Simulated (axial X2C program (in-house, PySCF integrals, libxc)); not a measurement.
Which molecule has these constants?

All values come from calculations with an in-house relativistic program for diatomic molecules, spin-free (one-electron X2C) or two-component (2c: spin–orbit coupling with atomic mean-field Coulomb and Gaunt terms, which also bring small scalar terms), in Dyall basis sets with cores contracted in-house; open shells are unrestricted.

A two-component PBE0 calculation in a Dyall 3-zeta basis gave Re = 1.926 Å, ωe = 617.2 cm⁻¹, De = 2.64 eV, dipole magnitude 2.05 D, Ω = 0.

Question: Which molecule is it?
A. BrF
B. AtF
C. TsF
D. IF

Answer: D. The others have BrF 1.756 Å and 696.1 cm⁻¹ (Ω = 0); TsF 2.221 Å and 465.3 cm⁻¹ (Ω = 0); AtF 2.050 Å and 522.4 cm⁻¹ (Ω = 0).

Each entry is the lowest single determinant of a limited PBE0 search at one distance. De goes to single-determinant-based atoms at the same level (for ions the charge split of lowest energy) and is withheld (n/a) where an atom does not fit its ground term or J level. Main or longest-lived isotopes. Some light 2c atoms are not at their ground J level, so De misses part of their lowering (0.04 eV or less). The functionals have no current term, which raises determinants with orbital currents.

Cost: 4 timed runs behind this (inputs of 2 atoms) took 2.7 to 9.1 s of wall time each, on 1 to 2 threads of various Arm Neoverse and Intel Xeon processors. The hosts were shared with other jobs.
